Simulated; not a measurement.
Two isomers of C2H4FNOSi: A = `OC(F)=C=N[SiH3]`, B = `FC1N=C[SiH2]O1`.

Isolated molecules relaxed with PBE0-D4/def2-TZVP; ΔE leaves out vibrations. CCSD(T)/CBS adds triple-zeta CCSD(T) − MP2 to the extrapolated MP2 energy (def2 sets, frozen cores). Functionals use def2-TZVPP. B3LYP here is the variant with VWN-RPA as its local correlation; programs differ in this. One conformer a species, not always the lowest.

(1) Which is lower in electronic energy at CCSD(T)/CBS, and by how much? (An estimate is asked.)

(2) Give E(B) − E(A) in kJ/mol with CCSD/def2-TZVPP, B3LYP-D4, B2PLYP, ωB97M-V, PBE-D4, HF/def2-TZVPP, MP2/def2-TZVPP. (An estimate is asked.)

Largest T1 diagnostic: 0.014.

## Answers

(1) Computed: B, by 222.9 kJ/mol.

(2) The program gave: CCSD/def2-TZVPP -222.2, B3LYP-D4 -193.0, B2PLYP -202.7, ωB97M-V -215.4, PBE-D4 -189.6, HF/def2-TZVPP -220.6, MP2/def2-TZVPP -224.0. None reverses the order clearly.

The D4 term adds −6.7 kJ/mol with B3LYP and −3.1 kJ/mol with PBE0; it sums over pairs of atoms, weighted by their polarisabilities, and B3LYP, whose exchange is more repulsive, gets the larger term. From PBE to PBE0 (25 % exact exchange), in def2-TZVPP and without D4, E(B) − E(A) moves by −21.3 kJ/mol.

Wall times of runs on species here (10 atoms): PBE-D4/def2-TZVPP single point (2 runs), 1.9 to 2 s each; CCSD(T)/def2-TZVPP single point (2 runs), 1.8 to 3 min each. They ran on 4 threads of Arm Neoverse V2 or Intel Xeon Platinum 8488C. The hosts were shared, so the times are rough. The program was a development build.
